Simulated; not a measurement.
Ionisation ladder of uranium, from U44+ to U65+. Each ion is in the ground configuration listed by NIST, and IE = E(next ion) - E(this ion). Method: Dirac Kohn-Sham, PBE, spin-unpolarised, spherical densities, finite nucleus; open shells fill j = l - 1/2 first; Fermi nuclear charge, rms radius 5.8571 fm; computed with a radial shooting solver on a logarithmic mesh with Libxc functionals.

species,configuration,E (hartree),"IE, Delta-SCF (eV)",-e(HOMO) (eV),HOMO,<r> HOMO (bohr),"IE, NIST (eV)",kind,error (eV)
U44+,[Kr] 4d10 4f2,-26852.0441,2141.0,2102.9,4f5/2,0.298,2140,theory,+1.0
U45+,[Kr] 4d10 4f1,-26773.3649,2217.8,2179.2,4f5/2,0.295,2220,theory,-2.2
U46+,[Kr] 4d10,-26691.8623,2580.0,2544.5,4d5/2,0.321,2578,theory,+2.0
U47+,[Kr] 4d9,-26597.0495,2651.3,2615.6,4d5/2,0.320,2646,theory,+5.3
U48+,[Kr] 4d8,-26499.6152,2723.2,2687.2,4d5/2,0.318,2718,theory,+5.2
U49+,[Kr] 4d7,-26399.5385,2795.7,2759.4,4d5/2,0.316,2794,theory,+1.7
U50+,[Kr] 4d6,-26296.7988,2868.7,2832.1,4d5/2,0.314,2867,theory,+1.7
U51+,[Kr] 4d5,-26191.3756,2942.3,2905.4,4d5/2,0.312,2938,theory,+4.3
U52+,[Kr] 4d4,-26083.2491,3077.5,3039.5,4d3/2,0.303,3073,theory,+4.5
U53+,[Kr] 4d3,-25970.1546,3153.8,3115.5,4d3/2,0.302,3147,theory,+6.8
U54+,[Kr] 4d2,-25854.2563,3230.6,3192.1,4d3/2,0.300,3228,theory,+2.6
U55+,[Kr] 4d1,-25735.5346,3307.9,3269.2,4d3/2,0.298,3301,theory,+6.9
U56+,[Kr],-25613.9709,3608.4,3571.3,4p3/2,0.311,3602,theory,+6.4
U57+,[Ar] 3d10 4s2 4p5,-25481.3651,3682.8,3645.5,4p3/2,0.309,3675,theory,+7.8
U58+,[Ar] 3d10 4s2 4p4,-25346.0259,3757.3,3720.0,4p3/2,0.308,3753,theory,+4.3
U59+,[Ar] 3d10 4s2 4p3,-25207.9469,3832.0,3794.6,4p3/2,0.307,3827,theory,+5.0
U60+,[Ar] 3d10 4s2 4p2,-25067.1233,4230.4,4189.6,4p1/2,0.281,4214,theory,+16.4
U61+,[Ar] 3d10 4s2 4p1,-24911.6607,4312.1,4271.2,4p1/2,0.280,4299,theory,+13.1
U62+,[Ar] 3d10 4s2,-24753.1954,4535.7,4495.6,4s1/2,0.285,4513,theory,+22.7
U63+,[Ar] 3d10 4s1,-24586.5115,4616.4,4575.9,4s1/2,0.284,4598,semi-emp.,+18.4
U64+,[Ar] 3d10,-24416.8624,7395.9,7310.9,3d5/2,0.136,7393,theory,+2.9
U65+,[Ar] 3d9,-24145.0686,7566.9,7481.2,3d5/2,0.135,7550,theory,+16.9

Reference values: NIST Atomic Spectra Database (exp. = measured, semi-emp. = semi-empirical, theory = theoretical value adopted there). The ionisation energy per charge of the ion left behind rises most, in proportion, at U64+ ([Ar] 3d10), from 72.131 to 113.78 eV. Spin polarisation and multiplet splitting are left out, so open shells lie too high by an amount that depends on their filling.

Beside tabulated values, note that spin-unpolarised runs miss the spin-polarisation part of the exchange energy of open shells.

Run times: 23 timed runs behind this took 0.07 to 0.15 s of wall time each (median 0.1 s), on one thread (processor not recorded).
